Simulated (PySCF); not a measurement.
Computed XPS line lists of a few unrelated compounds.

Method: PySCF 2.14.0, delta-SCF UKS SCAN, pcX-2 on the ionised atom, pcseg-1 elsewhere, spin-free X2C. Geometries: PBE0-D3(BJ)/def2-SVP; isolated species, one conformer each.

Line lists (1s up to Mg, 2p3/2 beyond, nothing for Br; areas count atoms within a level, one atom standing for each set equivalent by bonding):
1. C 1s: 290.48 (area 1), 290.68 (area 1), 293.04 (area 1) eV; O 1s: 538.19 eV; Si 2p3/2: 106.84 eV
2. C 1s: 290.11 (area 1), 290.67 (area 1), 291.13 (area 1), 292.24 (area 1) eV; N 1s: 404.85 (area 1), 406.81 (area 1) eV
3. C 1s: 291.13 (area 1), 292.22 (area 1), 293.10 (area 1) eV; F 1s: 693.47 eV

Structures:
A. `Cn1cccn1`
B. `F/C=C\CBr`
C. `C=C[SiH2]C=O`

Problem. Which list belongs to which compound?

Solution. 
- 1 = C: no other candidate has this set of levels. C 1s: 290.48 alkene CH carbon, 290.68 terminal =CH2 carbon, 293.04 carbonyl carbon; O 1s: 538.19 carbonyl oxygen; Si 2p3/2: 106.84 SiH2 silicon.
- 2 = A: no other candidate has this set of levels. C 1s: 290.11 aromatic CH carbon, 290.67 aromatic CH next to a ring nitrogen, 291.13 aromatic CH next to a ring nitrogen, 292.24 N-methyl carbon; N 1s: 404.85 pyridine-type nitrogen, 406.81 pyrrole-type nitrogen.
- 3 = B: no other candidate has this set of levels. C 1s: 291.13 alkene CH carbon, 292.22 sp3 C–Br carbon, 293.10 vinylic C–F carbon; F 1s: 693.47 vinyl fluorine.

Spin–orbit coupling isn't in the SCF: each 2p doublet comes from a relaxed spin-free hole plus a matrix of the shell (mean-field spin–orbit coupling and the ground-state 2p splitting), with 2p3/2 averaged over its two sublevels. 1 of these hole states is spin-contaminated (⟨S²⟩ 0.89, against 0.75; counted from 0.85) and less certain.

Time and hardware: 3 timed runs behind this (inputs of 9 to 12 atoms) needed 40 to 45 s of wall time each, on one thread of Intel Xeon Platinum 8259CL (where recorded). Some hosts were shared with other jobs.
